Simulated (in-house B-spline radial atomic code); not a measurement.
Configurations of Cm VIII (Cm7+), with energies counted from [Xe] 4f14 5d10 (5f5/2)5 6s2 (6p1/2)2 (6p3/2)2. Method: Dirac-Hartree-Fock, average of each configuration as written, Fermi nucleus of rms radius 5.81532 fm. Calculated with a radial B-spline atomic code at the basis-set limit. Energies include first-order Breit, QED and recoil terms.

Occupations are held fixed; configurations that lie above the ionisation limit could autoionise.

| configuration | E - E(ref) (eV) | highest orbital | its <r> (bohr) |
| --- | --- | --- | --- |
| [Xe] 4f14 5d10 (5f5/2)3 (5f7/2)2 6s2 (6p1/2)1 (6p3/2)3 | 21.325 | 5f7/2 | 1.069 |
| [Xe] 4f14 5d10 (5f7/2)5 6s2 (6p1/2)2 (6p3/2)1 7s1 | 50.366 | 7s1/2 | 2.507 |
| [Xe] 4f14 5d10 (5f5/2)4 6s2 (6p1/2)2 (6p3/2)2 (8d5/2)1 | 72.937 | 8d5/2 | 5.467 |
| [Xe] 4f14 (5d3/2)3 (5d5/2)6 (5f5/2)3 (5f7/2)2 6s2 (6p1/2)2 (6p3/2)2 (9p1/2)1 | 213.48 | 9p1/2 | 6.404 |
| [Xe] 4f14 (5d3/2)3 (5d5/2)6 (5f7/2)5 6s2 (6p1/2)1 (6p3/2)3 (9f5/2)1 | 237.39 | 9f5/2 | 9.43 |

Task: Order these further configurations by energy, lowest first.
A. [Xe] 4f14 5d10 (5f5/2)3 (5f7/2)2 6s2 (6p1/2)1 (6p3/2)2 (9g9/2)1
B. [Xe] 4f14 (5d3/2)4 (5d5/2)5 (5f5/2)5 (5g7/2)1 6s2 (6p1/2)2 (6p3/2)2
C. [Xe] 4f14 5d10 (5f5/2)4 6s2 (6p1/2)1 (6p3/2)4
D. [Xe] 4f14 5d10 (5f5/2)5 6s2 (6p1/2)2 (6p3/2)1 (10d5/2)1
E. [Xe] 4f14 5d10 (5f5/2)1 (5f7/2)4 6s2 (6p1/2)1 (6p3/2)3

Result: C (9.3306 eV), E (23.704 eV), D (91.766 eV), A (117.66 eV), B (180.14 eV).

Cost: 11 timed runs behind this needed 2.3 to 3.1 s of wall time each (median 2.6 s), on one thread (processor not recorded).
